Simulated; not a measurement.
A geometry optimisation was started from the structure below. GeCl2, start shape: linear.

```xyz
3

Ge     0.0000     0.0000     0.0000
Cl     0.0000     0.0000     2.2451
Cl     0.0000     0.0000    -2.2451
```
Charge 0, spin multiplicity 1.

Method: PBE/def2-TZVP, restricted.

After 4 energy evaluations the energy has fallen by 2.16 kcal/mol and the intended bonds are there, in a shape that is linear. The end point (D∞h): saddle of order 2, 150i, 150i cm⁻¹. The lowest imaginary mode moves mainly Cl2, Cl3, Ge1. The symmetry of the start probably held the run here.
Displaced along the imaginary mode, the structure relaxes by a further 32.9 kcal/mol and now the bonds are those of the previous point, in a shape that is bent, 101° (now against before: Cl–Ge 2.21 against 2.33 Å; sorted bond angles differing by up to 79°). The end point (C2v): minimum.

Final geometry:
Distances (Å): Ge1–Cl2 2.207, Ge1–Cl3 2.207; angles (°): Cl2–Ge1–Cl3 100.9.

Bonds are judged by distance (1.2 times the sum of covalent radii, 1.32 for bridging hydrogen, 1.5 where pieces are held stiffly; atoms across a flat four-ring of two O, N, S or halogen bridges, and doubly bridged s-block atoms, are not joined).
